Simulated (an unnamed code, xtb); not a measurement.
## CH2ClF2Si: where a starting geometry ends

The starting geometry of this gas-phase doublet has its atoms placed at random.

```tsv
atom	x (Å)	y (Å)	z (Å)
C	0.7335	1.9690	0.8550
Cl	-0.5309	-0.1053	-1.4810
F	-1.1321	-0.2613	0.2258
F	0.8507	-0.4109	1.1007
Si	-0.2239	0.4338	1.9606
H	0.4498	0.6733	-0.7889
H	1.5819	1.3287	0.3074
```

Q: Guess where an optimisation with r2SCAN-D4/def2-SVP ends from this start.

A: It ends as `[CH2][Si](F)(F)Cl`. Distances that change by over a tenth: C1–Si5 (2.12 → 1.82 Å), Cl2–F3 (1.82 → 2.97 Å). Contacts that open: Cl2–H6 (1.43 → 3.31 Å). Contacts that close: C1–H6 (2.11 → 1.09 Å), Cl2–Si5 (3.50 → 2.04 Å), F3–Si5 (2.08 → 1.61 Å).

The energy falls by 10.99 eV over 23 steps:

| step | E − E(last) (eV) |
| --- | --- |
| 1 | 10.986 |
| 3 | 7.283 |
| 6 | 5.136 |
| 8 | 4.507 |
| 11 | 4.166 |
| 13 | 3.848 |
| 16 | 0.915 |
| 18 | 0.165 |
| 21 | 0.000 |
| 23 | 0.000 |

Final geometry (Å):

```xyz
7

C     0.8228    1.5011    0.1512
Cl   -0.6341   -0.9758   -1.2521
F    -1.4073    0.2230    1.3536
F     0.8053   -1.0695    1.3472
Si   -0.0827   -0.0453    0.4783
H     1.0021    1.8751   -0.8617
H     1.2228    2.1189    0.9633
```

From the same start GFN2-xTB reaches the same bonding as this run.

From so rough a start the end depends on the optimiser's path, so another program may land elsewhere. No frequencies were run, so the end isn't proven a minimum. Open shells are spin-unrestricted. Run with the unnamed code, 2.2 min on 2 threads of Intel(R) Xeon(R) 6975P-C (Granite Rapids) (shared host).
